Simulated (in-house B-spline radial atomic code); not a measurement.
Inner levels of moscovium as electrons are removed. A shift is the extra binding of the orbital against the neutral atom ([Rn] 5f14 6d10 7s2 7p3). Computed with a radial B-spline atomic code at the basis-set limit: non-relativistic Hartree-Fock, average of the configuration, point nuclei.

For ions that NIST doesn't list, the configuration is carried over from the isoelectronic series.

This level leaves out relativity, spin-orbit splitting included, which matters for heavy ions.

| ion | configuration | shift of 4d (eV) | shift of 3s (eV) | shift of 3d (eV) | radius of 4d (bohr) | radius of 3s (bohr) | radius of 3d (bohr) | Σ<r²> (bohr²) | change of density at nucleus (bohr⁻³) |
| --- | --- | --- | --- | --- | --- | --- | --- | --- | --- |
| Mc35+ | [Xe] 4f14 5d10 5f1 6s1 | 1030.93 | 1064.75 | 1068.68 | 0.25844 | 0.13322 | 0.10815 | 9.1196 | 459.72 |
| Mc36+ | [Xe] 4f14 5d10 5f1 | 1066.23 | 1100.95 | 1105.41 | 0.25835 | 0.13322 | 0.10815 | 8.3025 | -63.65 |
| Mc37+ | [Xe] 4f14 5d10 | ? | ? | ? | ? | ? | ? | ? | ? |
| Mc38+ | [Xe] 4f14 5d9 | 1168.78 | 1210.21 | 1215.73 | 0.25818 | 0.13319 | 0.10812 | 7.5669 | 32.27 |
| Mc39+ | [Xe] 4f14 5d8 | ? | ? | ? | ? | ? | ? | ? | ? |
| Mc40+ | [Xe] 4f14 5d7 | 1273.88 | 1322.66 | 1329.76 | 0.25772 | 0.13315 | 0.10809 | 6.8787 | 143.56 |
| Mc41+ | [Xe] 4f14 5d6 | 1327.16 | 1379.79 | 1387.72 | 0.25748 | 0.13313 | 0.10807 | 6.545 | 200.84 |
| Mc42+ | [Xe] 4f14 5d5 | 1380.92 | 1437.51 | 1446.29 | 0.25724 | 0.13311 | 0.10805 | 6.2178 | 259.21 |
| Mc43+ | [Xe] 4f14 5d4 | 1435.17 | 1495.82 | 1505.49 | 0.25699 | 0.13308 | 0.10803 | 5.897 | 318.68 |
| Mc44+ | [Xe] 4f14 5d3 | 1489.9 | 1554.72 | 1565.3 | 0.25673 | 0.13306 | 0.10801 | 5.5824 | 379.22 |
| Mc45+ | [Xe] 4f14 5d2 | 1545.11 | 1614.2 | 1625.73 | 0.25647 | 0.13304 | 0.10799 | 5.2739 | 440.87 |
| Mc46+ | [Xe] 4f14 5d1 | 1600.79 | 1674.27 | 1686.77 | 0.2562 | 0.13301 | 0.10797 | 4.9713 | 503.61 |
| Mc47+ | [Xe] 4f14 | ? | ? | ? | ? | ? | ? | ? | ? |
| Mc48+ | [Kr] 4d10 4f14 5s2 5p5 | 1713.97 | 1796.01 | 1810.5 | 0.25564 | 0.13297 | 0.10792 | 4.3892 | 635.31 |
| Mc49+ | [Kr] 4d10 4f14 5s2 5p4 | 1771.38 | 1857.57 | 1873.09 | 0.25536 | 0.13295 | 0.1079 | 4.1086 | 704.17 |
| Mc50+ | [Kr] 4d10 4f14 5s2 5p3 | 1829.18 | 1919.61 | 1936.18 | 0.25507 | 0.13292 | 0.10788 | 3.8322 | 773.98 |
| Mc51+ | [Kr] 4d10 4f14 5s2 5p2 | 1887.38 | 1982.14 | 1999.78 | 0.25477 | 0.1329 | 0.10786 | 3.5601 | 844.8 |
| Mc52+ | [Kr] 4d10 4f14 5s2 5p1 | 1945.97 | 2045.13 | 2063.87 | 0.25448 | 0.13288 | 0.10783 | 3.2921 | 916.58 |

(1) Fill in the row of Mc37+.

(2) Fill in the row of Mc39+.

(3) Fill in the row of Mc47+.

Answers

(1) shift of 4d (eV): 1116.98; shift of 3s (eV): 1154.88; shift of 3d (eV): 1159.66; radius of 4d (bohr): 0.2581; radius of 3s (bohr): 0.13321; radius of 3d (bohr): 0.10814; Σ<r²> (bohr²): 7.9217; change of density at nucleus (bohr⁻³): -21.72.

(2) shift of 4d (eV): 1221.08; shift of 3s (eV): 1266.14; shift of 3d (eV): 1272.43; radius of 4d (bohr): 0.25795; radius of 3s (bohr): 0.13317; radius of 3d (bohr): 0.1081; Σ<r²> (bohr²): 7.2193; change of density at nucleus (bohr⁻³): 87.37.

(3) shift of 4d (eV): 1656.95; shift of 3s (eV): 1734.93; shift of 3d (eV): 1748.42; radius of 4d (bohr): 0.25592; radius of 3s (bohr): 0.13299; radius of 3d (bohr): 0.10795; Σ<r²> (bohr²): 4.6743; change of density at nucleus (bohr⁻³): 567.43.

Timing: 19 timed runs behind this took 0.06 to 0.13 s of wall time each (median 0.11 s), on one thread (processor not recorded).
